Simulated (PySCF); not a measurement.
**Computed spin Hamiltonian**

Species: C7H9O (doublet state).
Structure used (GFN2-xTB), in Å, numbered top down from 1:
```xyz
17
C7H9O angstrom
C     -2.3743   -0.5869   -0.4527
C     -1.1271   -0.1454   -0.4280
C     -0.0467   -0.0155   -1.4701
C      0.8592    0.6838   -0.3805
C      2.1567    0.0781   -0.0641
O      2.2443   -1.1383    0.5581
C     -0.2672    0.4215    0.6100
C     -0.3563    0.5681    1.9230
H     -2.9906   -0.5790    0.4303
H     -2.8220   -0.9663   -1.3558
H      0.3514   -0.9666   -1.8211
H     -0.2938    0.6082   -2.3263
H      0.9947    1.7441   -0.6013
H      3.0735    0.3822   -0.5326
H      1.3815   -1.3490    0.9394
H      0.4515    0.9923    2.4964
H     -1.2417    0.2807    2.4653
```

The hyperfine couplings belong to this conformer and change with its torsions.

Identity: `C=C1C[C@H]([CH]O)C1=C` [radical].

Computed, not measured: UKS B3LYP, pcH-1 on C H O, non-relativistic, mean-field spin-orbit, GIAO (PySCF). Isolated species at its GFN2-xTB geometry (one conformer only). The geometry wasn't refined by DFT: couplings that depend on bond lengths, twists or pyramidal angles can differ widely from those at the functional's own minimum. Stability of the SCF solution: not tested.

```
g1, g2, g3                      : 2.00209, 2.00309, 2.00424
g_iso                           : 2.00314
Form of g                       : rhombic: the two nearest values differ by 47 % of g3 − g1
⟨S²⟩                            : 0.7539 (exact 0.7500)
α and β electrons               : 30, 29
HOMO–LUMO gap, α and β orbitals : 2.85, 5.17 eV
Basis functions                 : 290
```

Hyperfine couplings atom by atom, in 10⁻⁴ cm⁻¹; T1 to T3 are the principal values of the dipolar part (1 × 10⁻⁴ cm⁻¹ = 2.998 MHz):

```tsv
atom	isotope	a_iso	T1	T2	T3	Mulliken spin population
C1	13C	0.4	-0.1	0.0	0.1	0.00
C2	13C	-1.2	-0.4	0.0	0.3	0.00
C3	13C	29.5	-2.8	-2.6	5.4	0.08
C4	13C	-9.9	-1.0	-0.3	1.3	-0.06
C5	13C	35.8	-25.4	-25.0	50.4	0.87
O6	17O	-6.9	-22.4	10.8	11.6	0.13
C7	13C	11.9	-0.9	-0.5	1.4	0.02
C8	13C	-0.4	-0.6	0.2	0.4	0.00
H9	1H	0.9	-0.2	-0.2	0.4	0.00
H10	1H	0.4	-0.2	-0.2	0.4	0.00
H11	1H	-1.9	-2.0	-0.3	2.4	-0.01
H12	1H	-0.8	-1.5	-0.7	2.2	0.00
H13	1H	5.8	-2.0	-1.3	3.3	0.01
H14	1H	-19.2	-11.9	-0.3	12.2	-0.04
H15	1H	-3.6	-4.4	-3.0	7.4	0.00
H16	1H	0.1	-0.8	-0.8	1.6	0.00
H17	1H	0.2	-0.4	-0.2	0.6	0.00
```

Largest spin populations (Mulliken): C5 (+0.87), O6 (+0.13) and C3 (+0.08). No atom but C5 exceeds +0.15. The angles at C5 add up to 357.7°, so it is nearly planar; its axial dipolar tensor and the negative coupling of its proton fit spin in a p orbital normal to that plane.

Axes: g3 points within 6° of the O6–H15 bond.

Under fast tumbling the dipolar parts average out, and these isotropic splittings remain (the largest six): 1 × 1H (H14, I = 1/2, 2 lines) with 2.05 mT, 1 × 1H (H13, I = 1/2, 2 lines) with 0.62 mT, 1 × 1H (H15, I = 1/2, 2 lines) with 0.39 mT, 1 × 1H (H11, I = 1/2, 2 lines) with 0.21 mT, 1 × 1H (H9, I = 1/2, 2 lines) with 0.09 mT and 1 × 1H (H12, I = 1/2, 2 lines) with 0.09 mT.

The 17O coupling of O6 (-20.8 MHz) shows only in satellite lines or after enrichment, since that isotope makes up about 0.038 % of natural oxygen.

The 13C coupling of C5 (107.4 MHz) shows only in satellite lines or after enrichment, since that isotope makes up about 1.07 % of natural carbon.

The run took 91 s wall (with the writing of density and orbital grids) on Arm Neoverse V2, one thread, shared host, and the process peaked at 0.97 GiB of memory.
